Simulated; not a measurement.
Program: an electronic-structure code.

input.yaml

```yaml
crystal:
  periodic: [false, false, false]
  atoms:
    - { symbol: Cl, position_ang: [-1.804452, -1.771147, 0.460859] }
    - { symbol: C, position_ang: [-0.550715, -0.437466, 0.747721] }
    - { symbol: Si, position_ang: [0.36283, 0.235061, -0.809497] }
    - { symbol: Cl, position_ang: [1.393421, 1.629138, 1.157461] }
    - { symbol: H, position_ang: [-1.067055, 0.39885, 1.254965] }
    - { symbol: H, position_ang: [0.195151, -0.832249, 1.46254] }
    - { symbol: H, position_ang: [-0.018335, 1.598356, -1.337813] }
    - { symbol: H, position_ang: [1.799936, -0.174868, -1.033355] }
    - { symbol: H, position_ang: [-0.310781, -0.645476, -1.902882] }
magnetization:
  spin_polarized: true
  initial_magnetization: 1
total_charge: -1
basis:
  gaussian: { orbitals: def2-SVP }
hamiltonian:
  xc: pbe
  dispersion: d4
neb:
  order_check: false
  images: 7
  f_tol: 0.03
  max_iterations: 8
  spring: 0.1
  final_atoms:
    - { symbol: Cl, position_ang: [-1.08277093, -2.18234372, -0.01630233] }
    - { symbol: C, position_ang: [-0.06649817, 0.3076279, 0.97740113] }
    - { symbol: Si, position_ang: [0.17274675, -0.05750168, -0.89920951] }
    - { symbol: Cl, position_ang: [0.59731681, 1.92136565, 1.59861448] }
    - { symbol: H, position_ang: [-1.14556665, 0.27929731, 1.21792955] }
    - { symbol: H, position_ang: [0.41274807, -0.49606239, 1.56665243] }
    - { symbol: H, position_ang: [0.91635031, 1.24325222, -1.32269741] }
    - { symbol: H, position_ang: [1.22023776, -1.06605314, -1.30836877] }
    - { symbol: H, position_ang: [-1.02456396, 0.05061685, -1.81402056] }
  initial_path:
    images:
      - { positions_ang: [[-1.804452, -1.771147, 0.460859], [-0.550715, -0.437466, 0.747721], [0.36283, 0.235061, -0.809497], [1.393421, 1.629138, 1.157461], [-1.067055, 0.39885, 1.254965], [0.195151, -0.832249, 1.46254], [-0.018335, 1.598356, -1.337813], [1.799936, -0.174868, -1.033355], [-0.310781, -0.645476, -1.902882]] }
      - { positions_ang: [[-1.68163107, -1.83117386, 0.4489299], [-0.47902611, -0.35397729, 0.76035315], [0.34380546, 0.20573339, -0.85366754], [1.24768661, 1.66854115, 1.25563196], [-1.09316217, 0.38234586, 1.23290009], [0.23317173, -0.77677165, 1.47652768], [0.15376194, 1.5707403, -1.33525109], [1.70807701, -0.32293204, -1.08093427], [-0.4326834, -0.54230685, -1.90449088]] }
      - { positions_ang: [[-1.55881014, -1.89120073, 0.4370008], [-0.40733722, -0.27048858, 0.77298531], [0.32478091, 0.17640577, -0.89783809], [1.10195222, 1.70794429, 1.35380292], [-1.11926934, 0.36584172, 1.21083517], [0.27119246, -0.7212943, 1.49051536], [0.32585888, 1.5431246, -1.33268918], [1.61621802, -0.47099608, -1.12851355], [-0.5545858, -0.4391377, -1.90609976]] }
      - { positions_ang: [[-1.43598921, -1.95122759, 0.42507171], [-0.33564832, -0.18699986, 0.78561746], [0.30575637, 0.14707816, -0.94200863], [0.95621784, 1.74734744, 1.45197388], [-1.14537651, 0.34933757, 1.18877026], [0.30921319, -0.66581695, 1.50450304], [0.49795583, 1.51550891, -1.33012727], [1.52435903, -0.61906011, -1.17609282], [-0.6764882, -0.33596856, -1.90770863]] }
      - { positions_ang: [[-1.31316828, -2.01125446, 0.41314261], [-0.26395943, -0.10351115, 0.79824962], [0.28673182, 0.11775054, -0.98617917], [0.81048345, 1.78675058, 1.55014484], [-1.17148368, 0.33283343, 1.16670535], [0.34723392, -0.6103396, 1.51849072], [0.67005277, 1.48789321, -1.32756536], [1.43250004, -0.76712415, -1.2236721], [-0.7983906, -0.23279941, -1.90931751]] }
      - { positions_ang: [[-1.25556894, -2.05402677, 0.30578137], [-0.21459412, -0.00072639, 0.8430375], [0.25823555, 0.07393749, -0.96443676], [0.75719179, 1.82040435, 1.56226225], [-1.16500442, 0.3194494, 1.1795114], [0.36361246, -0.5817703, 1.53053115], [0.73162716, 1.42673296, -1.32634837], [1.37943447, -0.8418564, -1.24484626], [-0.85493394, -0.16194534, -1.88549328]] }
      - { positions_ang: [[-1.1979696, -2.09679909, 0.19842014], [-0.1652288, 0.10205837, 0.88782538], [0.22973929, 0.03012443, -0.94269434], [0.70390013, 1.85405812, 1.57437966], [-1.15852517, 0.30606537, 1.19231745], [0.37999099, -0.553201, 1.54257157], [0.79320154, 1.36557271, -1.32513138], [1.3263689, -0.91658865, -1.26602043], [-0.91147728, -0.09109128, -1.86166904]] }
      - { positions_ang: [[-1.14037027, -2.1395714, 0.0910589], [-0.11586349, 0.20484314, 0.93261326], [0.20124302, -0.01368862, -0.92095192], [0.65060847, 1.88771188, 1.58649707], [-1.15204591, 0.29268134, 1.2051235], [0.39636953, -0.52463169, 1.554612], [0.85477593, 1.30441247, -1.3239144], [1.27330333, -0.99132089, -1.2871946], [-0.96802062, -0.02023722, -1.8378448]] }
      - { positions_ang: [[-1.08277093, -2.18234372, -0.01630233], [-0.06649817, 0.3076279, 0.97740113], [0.17274675, -0.05750168, -0.89920951], [0.59731681, 1.92136565, 1.59861448], [-1.14556665, 0.27929731, 1.21792955], [0.41274807, -0.49606239, 1.56665243], [0.91635031, 1.24325222, -1.32269741], [1.22023776, -1.06605314, -1.30836877], [-1.02456396, 0.05061685, -1.81402056]] }
```

Launched with:

```bash
$ dft run input.yaml --threads 2 --pin off --max-ram 3072MiB --backend cpu --events-out ev --progress --plain --runs-dir out
```

**Question.** What happens when this is run?

**Answer.** The program refused the input.

```
Error: a molecule whose nuclei and cores have a total charge of 59 cannot have a net charge of -1 together with 1 unpaired electrons
```

The PBE-D4/def2-SVP path search behind this (9 atoms in its input) lasted 0.03 s of wall time on 2 threads of Intel Xeon Platinum 8488C (Sapphire Rapids), with a peak memory of 0.054 GiB. The host was shared, so the time is rough. The program was a development build.
